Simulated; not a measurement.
# Reading a saddle point

A first-order saddle point of CH7ClOSi, closed shell, PBE0-D4/def2-TZVP, with one imaginary mode of 84i cm⁻¹:

Si1  (-0.961, 0.271, 0.934)
O2  (0.635, 0.116, 0.028)
C3  (0.892, -0.821, -1.027)
H4  (-0.912, 0.538, 2.384)
H5  (-2.150, 0.662, 0.148)
H6  (-1.043, -1.237, 0.890)
H7  (0.837, 1.087, -0.144)
Cl8  (-0.159, 2.548, 0.605)
H9  (1.970, -0.923, -1.137)
H10  (0.452, -1.768, -0.725)
H11  (0.439, -0.473, -1.956)
(Å)

Computed with an electronic-structure code (basis: def2-TZVPP and def2-QZVPP); correlated methods freeze the cores. Extrapolation: Hartree–Fock as exp(−7.88 √X), correlation as X^−2.97.

Task: Which contacts change along the imaginary mode, and what lies on either side? (Judge from chemistry; the calculation decides.)

Result: By the calculation: The step is CH₆OSi ([CH3][O][SiH3]) + HCl → SiH₃Cl ([SiH3][Cl]) + CH₄O ([CH3][OH]), with the molecules in contact on both sides. Shortening one way: Si1–Cl8, O2–H7; lengthening the same way: Si1–O2, H7–Cl8.
| pair | one side (Å) | saddle (Å) | other side (Å) |
| --- | --- | --- | --- |
| Si1–Cl8 | 4.31 | 2.44 | 2.07 |
| O2–H7 | 1.76 | 1.01 | 0.96 |
| Si1–O2 | 1.66 | 1.84 | 3.08 |
| H7–Cl8 | 1.31 | 1.92 | 2.73 |

Task: Which side is lower, and how far does the saddle lie above each? (An estimate is asked for; the value comes from the calculation.)

Result: The calculation gives: The side with Si1–O2, H7–Cl8 short is lower by 3.1 kJ/mol; the saddle lies 78.8 kJ/mol above it and 75.7 kJ/mol above the other (CCSD(T) at an estimated basis limit (MP2 extrapolated from triple and quadruple zeta, plus CCSD(T) − MP2 in triple zeta); electronic energies).

No T1 diagnostic of these runs exceeds 0.011.

Hydrogen chloride, the by-product of chloride precursors, can attack films and sites by steps of this kind.

Labels in which every atom is bracketed show which atoms are joined, not bond orders.

For scale, one of the runs: CCSD(T)/def2-TZVPP, 244 basis functions (an equivalent command: `dft run in.yaml --threads 4`). The run took 27 s on 4 CPU threads (shared host), with 4.7 GiB of host memory at its peak.
